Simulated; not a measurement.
Values are calculated unless marked as measured or tabulated.
Species: Th XXIII. Configuration: [Xe] 4f14. Code: a radial shooting solver on a logarithmic mesh with Libxc functionals. Model: scalar-relativistic Kohn-Sham, SCAN, spin-polarised, spherical densities, finite nucleus; meta-GGA in the generalised Kohn-Sham scheme; Fermi nuclear charge, rms radius 5.7848 fm.

Normalised radial functions P(r) = r R(r), r in bohr:

r,4f,5s,5p
0.001816,0.0000,0.2059,0.0137
0.002081,0.0000,0.2212,0.0170
0.002365,0.0000,0.2355,0.0208
0.002709,0.0000,0.2503,0.0258
0.003079,0.0000,0.2634,0.0315
0.003528,0.0000,0.2758,0.0390
0.004009,0.0000,0.2855,0.0475
0.004593,0.0000,0.2927,0.0584
0.005221,0.0000,0.2957,0.0709
0.005981,0.0001,0.2936,0.0866
0.006798,0.0001,0.2856,0.1042
0.007788,0.0001,0.2692,0.1262
0.008852,0.0002,0.2452,0.1503
0.01006,0.0003,0.2115,0.1777
0.01153,0.0006,0.1643,0.2106
0.0131,0.0009,0.1087,0.2446
0.01501,0.0014,0.0378,0.2833
0.01706,0.0023,-0.0389,0.3207
0.01954,0.0036,-0.1279,0.3594
0.02221,0.0056,-0.2145,0.3919
0.02545,0.0090,-0.3029,0.4180
0.02892,0.0138,-0.3747,0.4299
0.03314,0.0215,-0.4280,0.4230
0.03766,0.0324,-0.4461,0.3925
0.04315,0.0496,-0.4202,0.3288
0.04904,0.0730,-0.3462,0.2360
0.05618,0.1085,-0.2125,0.1029
0.06386,0.1553,-0.0408,-0.0499
0.07316,0.2231,0.1715,-0.2275
0.08315,0.3078,0.3714,-0.3889
0.09526,0.4238,0.5436,-0.5259
0.1083,0.5595,0.6271,-0.5926
0.124,0.7308,0.5940,-0.5677
0.141,0.9140,0.4312,-0.4380
0.1602,1.1102,0.1519,-0.2085
0.1836,1.3203,-0.2242,0.1151
0.2086,1.4985,-0.5714,0.4364
0.239,1.6461,-0.8326,0.7169
0.2717,1.7262,-0.8940,0.8492
0.3113,1.7327,-0.7153,0.7900
0.3538,1.6583,-0.3310,0.5319
0.4053,1.4997,0.2245,0.0829
0.4606,1.2925,0.7743,-0.4268
0.5278,1.0371,1.2452,-0.9382
0.5998,0.7901,1.4827,-1.2834
0.6872,0.5460,1.4889,-1.4417
0.781,0.3554,1.2963,-1.3786
0.8948,0.2043,0.9686,-1.1354
1.017,0.1089,0.6409,-0.8260
1.165,0.0484,0.3522,-0.5073
1.324,0.0196,0.1710,-0.2753
1.517,0.0062,0.0655,-0.1204
1.724,0.0017,0.0217,-0.0460
1.976,0.0004,0.0053,-0.0133
2.245,0.0001,0.0011,-0.0033

4f: eigenvalue -815.78 eV, 0 radial nodes, <r> = 0.362 bohr, 90 % of the charge inside 0.560 bohr. 5s: eigenvalue -738.86 eV, 4 radial nodes at r = 0.0160, 0.0656, 0.170, 0.385 bohr, <r> = 0.665 bohr, 90 % of the charge inside 0.929 bohr. 5p: eigenvalue -635.18 eV, 3 radial nodes at r = 0.0614, 0.175, 0.414 bohr, <r> = 0.724 bohr, 90 % of the charge inside 1.01 bohr.

Run time: the run behind this needed 0.34 s on one thread (processor not recorded).
